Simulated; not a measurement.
Reactions of Cl$_{2}$H$_{2}$Se$_{2}$Si (`Cl[Si](Cl)([SeH])[SeH]`).

Gas-phase electronic energies from the program, PBE0-D4/def2-TZVP geometries. CCSD(T)/CBS adds triple-zeta CCSD(T) − MP2 to the extrapolated MP2 energy (def2 sets, frozen cores). This one scheme is used for every species, atoms too. For atomizations the MP2-based limit and the directly extrapolated one differ by several kJ/mol either way, and by 10 to 25 for some Ge, Se and Sn compounds, so smaller differences from it don't rank the levels. Open shells (•) are unrestricted, without spin–orbit coupling. Spin–orbit coupling would lower the free atoms: a little for Cl, Si; clearly for Se. def2 core potentials past Kr. For Ge, Se, Sn outer-core shells are correlated without core-valence functions, so the limit isn't a true one: a few kJ/mol of doubt a bond, and 10 to 20 or more in all where bonds break to atoms. Scalar relativity is left out up to krypton. One conformer a species, not always the lowest. Close contacts that the SMILES don't draw, and that count in the energies: Al···Cl 2.46 Å in `Cl[CH2][AlH][Cl]`.

(1) Order these by ΔE at CCSD(T)/CBS, lowest first. (Estimate.)
A. `Cl[Si](Cl)([SeH])[SeH]` → `Cl[Si]Cl` + `[SeH][SeH]`
B. `Cl[Si](Cl)([SeH])[SeH]` → 2 Cl• + 2 H• + 2 Se• + Si•
C. `Cl[Si](Cl)([SeH])[SeH]` + `Cl[CH2][AlH][SeH]` → `Cl[Si]([SeH])([SeH])[SeH]` + `Cl[CH2][AlH][Cl]`
D. `Cl[Si](Cl)([SeH])[SeH]` + `O[Si]1([SeH])CN1` → `Cl[Si]([SeH])([SeH])[SeH]` + `O[Si]1(Cl)CN1`
E. `Cl[Si](Cl)([SeH])[SeH]` + `C[O][Ge]([F])([F])[SeH]` → `[F][Ge]([F])([SeH])[SeH]` + `CO[Si](Cl)(Cl)[SeH]`
F. `Cl[Si](Cl)([SeH])[SeH]` → `[SeH]`• + `Cl[Si](Cl)[SeH]`•
G. `Cl[Si](Cl)([SeH])[SeH]` + H₂Se → `Cl[Si]([SeH])([SeH])[SeH]` + HCl
H. `Cl[Si](Cl)([SeH])[SeH]` + `C[O][Sn]([F])([F])[F]` → `CO[Si](Cl)(Cl)[SeH]` + `[F][Sn]([F])([F])[SeH]`

Largest T1 diagnostic: 0.015, for `C[O][Sn]([F])([F])[F]`.

Results:

(1) H (-113.4 kJ/mol), E (-60.6 kJ/mol), C (-21.0 kJ/mol), D (-5.9 kJ/mol), G (+28.4 kJ/mol), A (+277.5 kJ/mol), F (+348.4 kJ/mol), B (+2055.2 kJ/mol).

Wall times of runs on species here (2 to 10 atoms): PBE0-D4/def2-TZVP relaxation (17 runs), 0.65 s to 2.9 min each on 2 to 4 threads, plus one NVIDIA H100 GPU for 3 of the runs; PBE0-D4/def2-TZVP vibrational analysis (11 runs), 1.5 s to 3.9 min each on 2 to 4 threads. They ran on various AMD EPYC and Arm Neoverse processors (where recorded). Some hosts and some GPUs were shared, and the program was a development build.
